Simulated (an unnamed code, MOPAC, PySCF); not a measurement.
Complex: HF (SMILES F) (first 2 atoms) with CH6Si (SMILES C[SiH3]); geometry from B3LYP-D3(BJ)/def2-TZVP.
(charge 0, multiplicity 1):
```xyz
10

F      0.462     0.634    -0.361
H      0.770     0.160     0.381
C     -1.201     0.520     2.656
Si     0.296    -0.538     3.019
H     -0.905     1.529     2.366
H     -1.842     0.591     3.537
H     -1.788     0.097     1.839
H      1.170    -0.631     1.809
H     -0.078    -1.926     3.373
H      1.132     0.037     4.097
```

Interaction energies are E(AB) − E(A) − E(B) at the monomers' geometry in the complex; basis-set methods are counterpoise corrected. Rows marked so take none.

Correlated levels freeze the cores. CBS(a, b) extrapolates the correlation energy as X⁻³ and adds the Hartree–Fock energy of set b. Rows in 6-31G* carry no dispersion term and start afresh at each structure (6-31G* with six Cartesian d functions). The state reached by PM7 isn't checked; PM7 holds dispersion and hydrogen-bond terms.

Programs: the unnamed code with Gaussian orbitals; MOPAC for PM7 (differences of heats of formation); PySCF for 6-31G* rows, the dispersion terms. Values without a source in brackets are computed.

```tsv
level	interaction energy (kcal/mol)
PM7	2.08
PBE-D4/def2-TZVPPD	-3.46
BLYP/def2-TZVPPD	-1.72
BLYP-D3(BJ)/def2-TZVPPD	-3.20
BP86/6-31G* (no counterpoise)	-2.35
B3LYP-D3(BJ)/def2-TZVPPD	-3.21
wB97X-V/def2-TZVPPD	-2.73
B2PLYP-D4/def2-TZVPPD	-2.55
MP2/CBS(aug-cc-pV(D+d)Z, aug-cc-pV(T+d)Z) + ΔCCSD(T)/aug-cc-pV(D+d)Z	…
```

Problem. Fill in the missing entries.

Solution. 
- MP2/CBS(aug-cc-pV(D+d)Z, aug-cc-pV(T+d)Z) + ΔCCSD(T)/aug-cc-pV(D+d)Z, interaction energy (kcal/mol): -2.46
